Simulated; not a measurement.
Al(Cl)3(NH3) cation (AlCl3H3N), SMILES N.[Cl][Al]([Cl])[Cl] (of its parts, which are bonded in the computed structure), charge +1, multiplicity 2. Atoms are numbered in the order given.

```xyz
8

Al    -0.0003    -0.0001    -0.1161
Cl     1.8173     0.9311     0.4941
Cl    -0.1017    -2.0399     0.4937
Cl    -1.7151     1.1091     0.4937
N     -0.0001     0.0000    -2.0906
H     -0.8539    -0.4107    -2.4925
H      0.7826    -0.5342    -2.4924
H      0.0712     0.9448    -2.4924
```
Charge +1, spin multiplicity 2.

The structure is a stationary point at r2SCAN-D4/def2-SVP. The multiplicity is an assumed one; no other spin state was optimised. The isomer is the one that the SMILES or the coordinates give; other isomers of the formula were not compared.

Two levels are set side by side: PBE-D3(BJ)/def2-SVP and r2SCAN-D4/def2-SVP. Each level has its own optimised geometry; the coordinates shown are those of the second. Differences are taken from unrounded values.

```tsv
quantity	r2SCAN-D4	PBE-D3(BJ)	PBE-D3(BJ) minus r2SCAN-D4
mean bond length (Å)	1.637	1.647	0.011
bond Al1–Cl2 (Å)	2.131	2.143	0.012
bond Al1–Cl3 (Å)	2.131	2.143	0.012
bond Al1–Cl4 (Å)	2.131	2.143	0.012
bond Al1–N5 (Å)	1.974	1.992	0.017
bond N5–H6 (Å)	1.029	1.036	0.007
bond N5–H7 (Å)	1.029	1.036	0.007
bond N5–H8 (Å)	1.029	1.036	0.007
```

Here PBE gives about what the other level gives.
